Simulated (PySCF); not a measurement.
BF₃, singlet, geometry from GFN2-xTB.

PySCF was given this input:
```python
from pyscf import gto, scf, dft, tdscf

mol = gto.Mole()
mol.atom = '''
    B    -0.00000000    0.00000000   -0.00000000
    F    -0.00659779    1.30036204   -0.00088081
    F     1.12944220   -0.64446528    0.00325160
    F    -1.12284440   -0.65589676   -0.00237079
'''
mol.basis = '6-31g*'
mol.verbose = 4
mol.build()

mf = dft.RKS(mol)
mf.xc = 'blyp'
mf.kernel()
td = mf.TDDFT()
td.nstates = 5
td.kernel()
td.analyze()
```

Task: Estimate the nuclear repulsion energy that BLYP/6-31G*, TDDFT (PySCF) returns for this input.

Result: 112.0292 Eh

Task: What is the computed HOMO energy (BLYP/6-31G*, TDDFT)?

Result: -9.17 eV

Task: Predict the total energy from BLYP/6-31G*, TDDFT.

Result: -324.5067 Eh

Task: Give the HOMO-LUMO gap at the level BLYP/6-31G*, TDDFT.

Result: 9.74 eV

Task: Give the excitation energies found at the level BLYP/6-31G*, TDDFT.

Result: 9.83, 11.00, 11.00, 11.36, 11.79 eV
